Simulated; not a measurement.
`CC(C)(C)[N]([SiH3])[GeH3]` and `C=CN([SiH3])C(C)(C)C` differ in one atom or group.

PBE0-D4/def2-TZVP geometries, multiplicity 1. Each molecule was computed in one conformer, which needn't be the lowest.

Scalar relativity is left out up to krypton.

```csv
property,`CC(C)(C)[N]([SiH3])[GeH3]`
size of the dipole moment (PBE/def2-TZVPP) / D,1.36
HOMO energy (PBE0/def2-TZVPP) / eV,-6.71
HOMO energy (ωB97M-V/def2-TZVPP) / eV,-8.98
LUMO energy (PBE/def2-TZVPP) / eV,-0.51
LUMO energy (PBE0/def2-TZVPP) / eV,0.35
HOMO–LUMO gap (B3LYP/def2-TZVPP) / eV,6.65
```

(1) What does the change do to each property? (An estimate is asked.)

Answers

(1) Computed: 
```tsv
property	`C=CN([SiH3])C(C)(C)C`	shift
size of the dipole moment (PBE/def2-TZVPP) / D	1.73	0.37
HOMO energy (PBE0/def2-TZVPP) / eV	-5.93	0.78
HOMO energy (ωB97M-V/def2-TZVPP) / eV	-8.13	0.85
LUMO energy (PBE/def2-TZVPP) / eV	-0.37	0.14
LUMO energy (PBE0/def2-TZVPP) / eV	0.60	0.25
HOMO–LUMO gap (B3LYP/def2-TZVPP) / eV	6.12	-0.53
```

With PBE0 the HOMO rises by 0.78 eV and the LUMO rises by 0.25 eV, so the gap narrows by about 0.53 eV. PBE moves the HOMO by 0.60 eV and ωB97M-V by 0.85 eV. Dipoles are sizes alone; their direction can turn.

Positive LUMOs are unbound, so they and the gaps depend on the basis.

B3LYP here is the variant with VWN-RPA as its local correlation; programs differ in this.

Wall-clock times of runs on species here (22 to 23 atoms): PBE0-D4/def2-TZVPP single point (2 runs), 3 to 6.5 s each; B97M-V/def2-TZVPP single point (2 runs), 3.6 to 7.5 s each; wB97M-V/def2-TZVPP single point (2 runs), 6 to 13 s each; PBE0-D4/def2-TZVP relaxation (2 runs), 21 to 22 s each. They ran on one NVIDIA H100 GPU, with 4 threads of AMD EPYC 7R13. The hosts and some GPUs were shared, so the times are rough. The program was a development build.
